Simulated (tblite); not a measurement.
Input of a run (GFN2-xTB geometry optimisation, gas phase (tblite 0.8.0)), started from a force field or distance geometry:
```
{"job": {"kind": "relax", "xc": "GFN2-xTB", "basis": "xTB"}, "charge": 0, "multiplicity": 2}
C      2.394300     0.075500    -0.054700
N      1.349500    -0.129700    -0.808400
C      0.171500     0.125100    -0.193400
C     -0.906800     0.699800    -0.958500
C     -2.037800     0.332000    -0.345300
O     -1.918700    -0.466800     0.767800
C     -0.482700    -0.689400     0.875900
H      3.399500    -0.105400    -0.453700
H      2.338500     0.447200     0.986300
H     -0.802200     1.281800    -1.839300
H     -3.052400     0.570200    -0.632600
H     -0.294000    -1.765800     0.752700
H     -0.163100    -0.374200     1.885300
```

Output (eV, eV/Å):
```
step      E/eV     max force
  0    -561.88638    3.103
  1    -562.11722    1.521
  2    -562.19865    0.878
  3    -562.25727    0.859
  4    -562.28949    0.808
  5    -562.32810    0.507
  6    -562.34674    0.442
  7    -562.36908    0.482
  8    -562.38582    0.435
  9    -562.40234    0.379
 10    -562.41449    0.282
 11    -562.42370    0.279
 12    -562.43098    0.246
 13    -562.43766    0.249
 14    -562.44399    0.212
 15    -562.44950    0.215
 16    -562.45498    0.213
 17    -562.46126    0.250
 18    -562.46868    0.228
 19    -562.47567    0.181
 20    -562.48075    0.191
 21    -562.48499    0.179
 22    -562.48964    0.188
 23    -562.49354    0.152
 24    -562.49622    0.111
 25    -562.49828    0.103
 26    -562.50033    0.140
 27    -562.50195    0.125
 28    -562.50330    0.100
 29    -562.50409    0.074
 30    -562.50489    0.062
 31    -562.50547    0.064
 32    -562.50623    0.059
 33    -562.50660    0.051
 34    -562.50693    0.052
 35    -562.50735    0.065
 36    -562.50797    0.079
 37    -562.50858    0.073
 38    -562.50907    0.051
 39    -562.50949    0.048
 40    -562.50994    0.063
 41    -562.51036    0.054
 42    -562.51065    0.046
 43    -562.51086    0.041
 44    -562.51104    0.032
 45    -562.51123    0.029
 46    -562.51138    0.031
 47    -562.51150    0.026
 48    -562.51160    0.031
 49    -562.51170    0.027
 50    -562.51177    0.019
 51    -562.51180    0.014
 52    -562.51182    0.015
 53    -562.51184    0.014
 54    -562.51187    0.018
 55    -562.51191    0.020
 56    -562.51194    0.016
 57    -562.51197    0.019
 58    -562.51200    0.017
 59    -562.51202    0.012
 60    -562.51204    0.009
```

Task: Summarise the run.

Result: The energy falls by 60.4 kJ/mol over 60 L-BFGS steps, the largest force on an atom goes from 3.10 to 0.009 eV/Å, and the atoms move by 0.263 Å rms after alignment. The bond that changes most is O6–C7 (ends: oxygen bonded to 2 C; carbon bonded to C, O and 2 H), which shortens by 0.038 Å. Bonds longer at the end by more than 0.005 Å: 3 of 13; shorter: 9. Among the angles that change most is C1–N2–C3, from 113.9° to 125.1°. Among the dihedrals that turn most is C1–N2–C3–C7, from -72° to -15°. The energy never rose by more than 1e-5 eV on the way. The first step brought 37 % of the lowering.

Task: What are the final bond lengths?

Result: C1=N2 1.286 Å, N2–C3 1.320 Å, C3–C4 1.411 Å, C4=C5 1.358 Å, C5–O6 1.351 Å, O6–C7 1.419 Å, C3–C7 1.516 Å, C1–H8 1.077 Å, C1–H9 1.089 Å, C4–H10 1.070 Å, C5–H11 1.073 Å, C7–H12 1.097 Å, C7–H13 1.099 Å. Numbering counts from 1 in the input's order; the species is `C=N[C]1C=COC1` [radical].

Time: 0.27 s of wall time. Hardware: one thread of an Arm Neoverse V1, no GPU, shared host with 64 logical CPUs at a one-minute load of 20.

Its GFN2-xTB frequencies are all real (lowest 137 cm⁻¹). 3 starts were optimised and ended at 0.00, 0.00 and 0.67 kcal/mol (GFN2-xTB); the lowest of these is shown.

One conformer stands for the species.

These are computed values.
